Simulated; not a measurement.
A nudged elastic band was laid between two geometries of CH₇GeNS (11 atoms, charge 0, multiplicity 1).

The calculation used RKS PBE-D4/def2-SVP.

```
movable images  : 7
climbing image  : yes
spring          : 5.0 eV/Å²
optimiser       : quadratic models (default)
start path      : through a guess of the saddle point
force threshold : 0.05 eV/Å
iteration limit : 60
end points      : relaxed
```

Initial state:

```xyz
11
Properties=species:S:1:pos:R:3
S -1.597 1.644 -0.589
C 0.165 1.028 -0.817
N 0.404 -0.381 -0.756
Ge 0.387 -1.275 0.878
H -1.672 1.377 0.745
H 0.798 1.553 -0.072
H 0.429 1.434 -1.816
H -0.090 -0.888 -1.499
H -0.995 -1.269 1.604
H 1.426 -0.547 1.768
H 0.809 -2.733 0.574
```

Final state:

```xyz
11
Properties=species:S:1:pos:R:3
S -1.591 1.754 0.277
C 0.002 1.366 -0.322
N 0.221 0.092 -0.868
Ge 0.477 -1.620 0.711
H -2.192 2.153 -0.898
H 0.859 1.781 0.230
H -0.556 -0.247 -1.446
H 1.103 0.007 -1.387
H -0.633 -1.096 1.670
H 1.835 -1.052 1.246
H 0.541 -3.195 0.806
```

(1) Which bonds break or form, and what moves?

(2) What energy profile does the band end with?

(3) What is the geometry of the highest image?

Answers

(1) Bonds broken: C2–H7. Bonds formed: N3–H7.

(2) It converged. The highest image is number 6 of 0 to 8, 3.09 eV above the first end and 0.87 eV above the last; the last end lies 2.22 eV above the first. The profile has 2 maxima (images 2, 6) with wells between them (image 3): this band takes more than one step, which may be the mechanism or a detour left from its start path. Neighbouring images differ by up to 3.0 eV, so the band resolves the path poorly. A vibrational analysis at the climbing image gives one clearly imaginary mode, 1265i cm⁻¹: a first-order saddle point. The orbitals stay closed-shell, which can raise the energy where a bond breaks towards radicals; this wasn't checked here.

```json
{"image": "0", "path coordinate (Å)": "0.00", "energy (eV)": "0.00", "C2–H7 (Å)": "1.11", "N3–H7 (Å)": "2.10"}
{"image": "1", "path coordinate (Å)": "1.40", "energy (eV)": "0.08", "C2–H7 (Å)": "1.11", "N3–H7 (Å)": "2.09"}
{"image": "2", "path coordinate (Å)": "2.80", "energy (eV)": "0.09", "C2–H7 (Å)": "1.11", "N3–H7 (Å)": "2.10"}
{"image": "3", "path coordinate (Å)": "4.19", "energy (eV)": "0.00", "C2–H7 (Å)": "1.11", "N3–H7 (Å)": "2.10"}
{"image": "4", "path coordinate (Å)": "5.59", "energy (eV)": "0.07", "C2–H7 (Å)": "1.11", "N3–H7 (Å)": "2.10"}
{"image": "5", "path coordinate (Å)": "6.99", "energy (eV)": "0.14", "C2–H7 (Å)": "1.11", "N3–H7 (Å)": "2.11"}
{"image": "6", "path coordinate (Å)": "8.39", "energy (eV)": "3.09", "C2–H7 (Å)": "1.45", "N3–H7 (Å)": "1.13"}
{"image": "7", "path coordinate (Å)": "10.19", "energy (eV)": "2.24", "C2–H7 (Å)": "2.04", "N3–H7 (Å)": "1.03"}
{"image": "8", "path coordinate (Å)": "11.99", "energy (eV)": "2.22", "C2–H7 (Å)": "2.04", "N3–H7 (Å)": "1.03"}
```

(3) 
```xyz
11
Properties=species:S:1:pos:R:3:forces:R:3
S -0.842 1.833 0.656 0.00 0.00 0.00
C 0.006 1.351 -0.818 0.00 0.00 0.00
N 0.439 -0.247 -0.751 0.00 0.00 0.00
Ge 0.196 -1.338 0.814 0.00 0.00 0.00
H -2.141 1.637 0.261 0.00 0.00 0.00
H 0.954 1.919 -0.883 0.00 0.00 0.00
H -0.335 0.111 -1.497 0.00 0.00 0.00
H 1.337 -0.382 -1.240 0.00 0.00 0.00
H -1.316 -1.495 1.062 0.00 0.00 0.00
H 0.949 -0.751 2.030 0.00 0.00 0.00
H 0.817 -2.695 0.385 0.00 0.00 0.00
```

The run took 8.4 min on 2 threads of Arm Neoverse V1, with other jobs on the host, peak memory 0.16 GiB.
